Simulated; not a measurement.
Charge is removed step by step from the 7p (averaged over the sub-levels emptied) level of neutral flerovium, starting from [Rn] 5f14 6d10 7s2 7p2. All-electron calculation, Dirac Kohn-Sham, PBE, spin-unpolarised, spherical densities, point nucleus; open shells are shared between the two j in proportion to 2j + 1. Program: a radial shooting solver on a logarithmic mesh with Libxc functionals. At the starting occupation the eigenvalue is -3.884 eV. Estimate the energy to remove one whole electron from this level, the eigenvalue at the end, and how far E(n) bends from a straight line.

Answer. Delta-SCF 6.816 eV; final eigenvalue -9.965 eV; the deviation from the straight line is -0.762 eV at 0.5 electron removed, the largest on the grid computed. Slater's transition state (half an electron removed) gives 6.763 eV. Integrating minus the eigenvalue over the occupation (Janak's theorem) gives 6.816 eV. The mean slope of the eigenvalue, de/dn, is 6.08 eV per electron.

Time and hardware: 5 timed runs behind this took 0.26 to 0.28 s of wall time each (median 0.27 s), on one thread (processor not recorded).
